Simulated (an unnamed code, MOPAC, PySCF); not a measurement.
Pair of molecules: GeH4 (SMILES [GeH4]) (first 5 atoms) with H4OSi (SMILES O[SiH3]); geometry from B3LYP-D3(BJ)/def2-TZVP, rigid monomers moved along the line of their centres of mass till Ge1···O6 is 4.53 Å.
(charge 0, multiplicity 1):
```tsv
atom	x (Å)	y (Å)	z (Å)
Ge	0.3934	-0.3922	0.4431
H	-0.9029	-1.1927	0.6254
H	1.3711	-0.7001	1.5841
H	0.0843	1.1101	0.4010
H	1.0438	-0.8014	-0.8926
O	-1.1870	0.6920	4.5439
Si	-0.4136	0.5763	6.0022
H	-2.0889	1.0200	4.5228
H	-0.3029	1.8998	6.6631
H	0.9295	0.0471	5.6999
H	-1.1279	-0.3421	6.9226
```

Monomers are frozen at their geometry in the pair; levels with a basis set take the counterpoise correction. Rows marked so take none.

Cores are frozen in the correlated methods. Filled d and f shells under p-block atoms count as core. CBS(a, b) extrapolates the correlation energy as X⁻³ and adds the Hartree–Fock energy of set b. Rows in 3-21G, 6-31G*, LANL2DZ, STO-3G carry no dispersion term and start afresh at each structure (6-31G* with six Cartesian d functions); the Pople sets are all-electron and without relativity. LANL2DZ brings its own core potentials from Na on. The state reached by AM1, PM3, PM7 isn't checked; PM7 holds dispersion and hydrogen-bond terms.

Run with the unnamed code; MOPAC for AM1, PM3, PM7 (differences of heats of formation); PySCF for 3-21G rows, 6-31G* rows, LANL2DZ rows, STO-3G rows, the dispersion terms.

Other levels give for the interaction energy: PBE/def2-TZVPPD -12.7; B3LYP/def2-TZVPPD -2.5; B3LYP-D3(BJ)/def2-TZVPPD -22.6; wB97M-V/def2-TZVPPD -22.6; MP2/CBS(def2-SVPD, def2-TZVPPD) + ΔCCSD(T)/def2-SVPD -22.9 meV.

Common cheap choices:

| level | interaction energy (meV) | less -22.9 (MP2/CBS(def2-SVPD, def2-TZVPPD) + ΔCCSD(T)/def2-SVPD) |
|---|---|---|
| AM1 | 2.0 | 24.9 |
| PM3 | 14.2 | 37.1 |
| PM7 | -13.5 | 9.4 |
| HF/STO-3G (no counterpoise) | -7.8 | 15.0 |
| HF/3-21G (no counterpoise) | -40.7 | -17.8 |
| HF/6-31G* (no counterpoise) | -23.3 | -0.4 |
| B3LYP/6-31G* (no counterpoise) | -26.0 | -3.1 |
| B3LYP/LANL2DZ (no counterpoise) | -16.7 | 6.2 |
